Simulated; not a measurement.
Geometry optimisation, DFT PBE, scalar-relativistic, plane waves, PAW.

input.yaml

```yaml
crystal:
  lattice:
    - [7.67918, 0.0, 0.0]
    - [0.0, 7.67918, 0.0]
    - [0.0, 0.0, 18.254362]
  atoms:
    - { symbol: H, position: [0.40939201, 0.0, 0.05478143] }
    - { symbol: H, position: [0.09060797, 0.0, 0.05478143] }
    - { symbol: H, position: [0.90939198, 0.0, 0.05478143] }
    - { symbol: H, position: [0.59060795, 0.0, 0.05478143] }
    - { symbol: H, position: [0.40939201, 0.49999998, 0.05478143] }
    - { symbol: H, position: [0.09060797, 0.49999998, 0.05478143] }
    - { symbol: H, position: [0.90939198, 0.49999998, 0.05478143] }
    - { symbol: H, position: [0.59060795, 0.49999998, 0.05478143] }
    - { symbol: Si, position: [0.24999999, 0.0, 0.10219475] }
    - { symbol: Si, position: [0.74999997, 0.0, 0.10219475] }
    - { symbol: Si, position: [0.24999999, 0.49999998, 0.10219475] }
    - { symbol: Si, position: [0.74999997, 0.49999998, 0.10219475] }
    - { symbol: Si, position: [0.24999999, 0.24999999, 0.17656054] }
    - { symbol: Si, position: [0.74999997, 0.24999999, 0.17656054] }
    - { symbol: Si, position: [0.24999999, 0.74999997, 0.17656054] }
    - { symbol: Si, position: [0.74999997, 0.74999997, 0.17656054] }
    - { symbol: Si, position: [0.0, 0.24999999, 0.25092633] }
    - { symbol: Si, position: [0.49999998, 0.24999999, 0.25092633] }
    - { symbol: Si, position: [0.0, 0.74999997, 0.25092633] }
    - { symbol: Si, position: [0.49999998, 0.74999997, 0.25092633] }
    - { symbol: Si, position: [0.0, 0.0, 0.32529211] }
    - { symbol: Si, position: [0.49999998, 0.0, 0.32529211] }
    - { symbol: Si, position: [0.0, 0.49999998, 0.32529211] }
    - { symbol: Si, position: [0.49999998, 0.49999998, 0.32529211] }
    - { symbol: Si, position: [0.24999999, 0.09690689, 0.39746664] }
    - { symbol: Si, position: [0.74999997, 0.09690689, 0.39746664] }
    - { symbol: Si, position: [0.24999999, 0.40309309, 0.37774533] }
    - { symbol: Si, position: [0.74999997, 0.40309309, 0.37774533] }
    - { symbol: H, position: [0.24999999, 0.46898023, 0.45218572] }
    - { symbol: H, position: [0.74999997, 0.46898023, 0.45218572] }
    - { symbol: Al, position: [0.91108315, 0.65869202, 0.43520347], spin: 1.0 }
magnetization:
  spin_polarized: true
basis:
  ecutwfc: 420.0
kpoints:
  mp_grid: { grid: [2, 2, 1] }
hamiltonian:
  xc: pbe
  pseudopotentials: { kind: paw, paw: { folder: soft_1 } }
scf:
  occupations: { method: gaussian, width: 0.05 }
  lower_state_search: "off"
relax:
  f_tol: 0.03
  max_steps: 60
  adjacent_minimum: "off"
  constraints: [{ sites: [0, 1, 2, 3, 4, 5, 6, 7, 8, 9, 10, 11] }]
```

Launched with:

```bash
$ dft run input.yaml --threads 2 --pin off --max-ram 5120MiB --backend cpu --events-out ev --progress --plain --runs-dir out
```

Task: Where does it end, and by what steps?

Result: The forces met the threshold. Limits of this set-up: coarse k mesh, thin slab, slab without dipole correction. After 15 steps the energy has fallen by 2.494 eV; Al31 moved furthest, 2.36 Å. Parted: Si23–Al31 (2.44 → 4.30 Å), Si28–Al31 (2.55 → 4.23 Å). Joined: Si21–Al31 (3.37 → 2.75 Å), Si25–Al31 (4.31 → 2.51 Å), Si26–Al31 (3.65 → 2.51 Å).

| step | energy less start (eV) | largest force component (eV/Å) | accepted |
| --- | --- | --- | --- |
| 0 | 0.0000 | 1.950 | yes |
| 1 | -1.0501 | 0.826 | yes |
| 2 | -1.3986 | 0.515 | yes |
| 3 | -1.5551 | 0.422 | yes |
| 4 | -1.6776 | 0.331 | yes |
| 5 | -1.7806 | 0.264 | yes |
| 6 | -1.8686 | 0.247 | yes |
| 7 | -1.9628 | 0.328 | yes |
| 8 | -2.0792 | 0.445 | yes |
| 9 | -2.2239 | 0.521 | yes |
| 10 | -2.3335 | 0.407 | yes |
| 11 | -2.4065 | 0.271 | yes |
| 12 | -2.4640 | 0.167 | yes |
| 13 | -2.4918 | 0.044 | yes |
| 14 | -2.4941 | 0.031 | yes |
| 15 | -2.4942 | 0.024 | yes |

```xyz
31
Lattice="7.6792 0.0000 0.0000 0.0000 7.6792 0.0000 0.0000 0.0000 18.2544" Properties=species:S:1:pos:R:3
H 3.144 0.000 1.000
H 0.696 0.000 1.000
H 6.983 0.000 1.000
H 4.535 0.000 1.000
H 3.144 3.840 1.000
H 0.696 3.840 1.000
H 6.983 3.840 1.000
H 4.535 3.840 1.000
Si 1.920 0.000 1.865
Si 5.759 0.000 1.865
Si 1.920 3.840 1.865
Si 5.759 3.840 1.865
Si 1.944 1.921 3.168
Si 5.735 1.921 3.168
Si 1.938 5.758 3.273
Si 5.741 5.758 3.273
Si 0.000 2.000 4.432
Si 3.839 1.874 4.540
Si 0.000 5.763 4.639
Si 3.839 5.746 4.728
Si 0.000 0.135 5.799
Si 3.839 0.055 6.073
Si 0.000 3.780 5.962
Si 3.839 3.718 5.984
Si 1.843 0.695 7.216
Si 5.836 0.695 7.217
Si 1.898 3.116 7.177
Si 5.780 3.116 7.177
H 1.888 3.655 8.580
H 5.790 3.656 8.580
Al 7.678 7.250 8.495
```

Whether the end is a true minimum wasn't checked by a vibrational analysis.

Run time: 9.2 min on 2 threads of Arm Neoverse V2, on a shared host, peak memory 1.7 GiB.
